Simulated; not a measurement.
Reactions of CH$_{4}$BF$_{3}$Si, SMILES `CB[Si](F)(F)F`.

Computed with an electronic-structure code on PBE0-D4/def2-TZVP structures; ΔE is electronic, products minus reactants. CBS: MP2 limit from def2 TZ/QZ plus the TZ coupled-cluster correction, frozen cores. This one scheme is used for every species, atoms too. DFT in def2-TZVPP. Open shells (•) are unrestricted, without spin–orbit coupling. Spin–orbit coupling would lower the free atoms: a little for B, C, F, Si. def2 core potentials past Kr. For Br, I outer-core shells are correlated without core-valence functions, so the limit isn't a true one: a few kJ/mol of doubt a bond, and 10 to 20 or more in all where bonds break to atoms. Scalar relativity is left out up to krypton. Each species was taken in one conformer, which may not be the lowest.

```tsv
reaction	PBE-D4 (kcal/mol)	PBE0-D4 (kcal/mol)	HF/CBS(def2) (kcal/mol)
`CB[Si](F)(F)F` + HI → `F[Si](F)(F)I` + `BC`	-18.0	-19.2	-21.8
`CB[Si](F)(F)F` + H₂O → `CBO` + `F[SiH](F)F`	-37.5	-38.1	-43.6
`CB[Si](F)(F)F` + PH₃ → `CBP` + `F[SiH](F)F`	-11.0	-11.3	-11.3
`CB[Si](F)(F)F` + `N=C=O` → `O=C=N[Si](F)(F)F` + `BC`	-21.8	-25.0	-34.9
`CB[Si](F)(F)F` + H₂ → `CB[SiH](F)F` + H–F	33.4	33.2	35.1
`CB[Si](F)(F)F` → `B[Si](F)(F)F` + `[CH2]` (triplet)	121.1	118.3	80.3
`CB[Si](F)(F)F` → B• + C• + 3 F• + 4 H• + Si•	992.4	974.9	755.8
`CB[Si](F)(F)F` + CH₃SH → `CS[Si](F)(F)F` + `BC`	-15.9	-16.9	-18.1
`CB[Si](F)(F)F` + `O[SiH](F)[SiH3]` → `C[SiH2][SiH](O)F` + `B[Si](F)(F)F`	5.7	5.0	2.9
`CB[Si](F)(F)F` + HBr → `F[Si](F)(F)Br` + `BC`	-20.5	-22.2	-26.7
```

Problem. Give the CCSD(T)/CBS values in the same order. (Estimate.)

Solution. The program gave: -20.9, -39.5, -12.1, -27.5, 34.5, 117.3, 981.0, -17.8, 3.6, -24.1 kcal/mol.

Largest T1 diagnostic: 0.018, for `N=C=O`.

Wall times of runs on species here (2 to 12 atoms): PBE0-D4/def2-TZVPP single point (22 runs), 0.05 to 6 s each; PBE-D4/def2-TZVPP single point (22 runs), 0.1 to 4.3 s each; PBE0-D4/def2-TZVP relaxation (22 runs), 0.15 s to 7.6 min each; CCSD(T)/def2-TZVPP single point (22 runs), 0.1 s to 6.1 min each; PBE0-D4/def2-TZVP vibrational analysis (21 runs), 0.15 s to 5 min each. They ran on 2 to 4 threads of various AMD EPYC, Arm Neoverse and Intel Xeon processors (where recorded). Some hosts were shared, and the program was a development build.
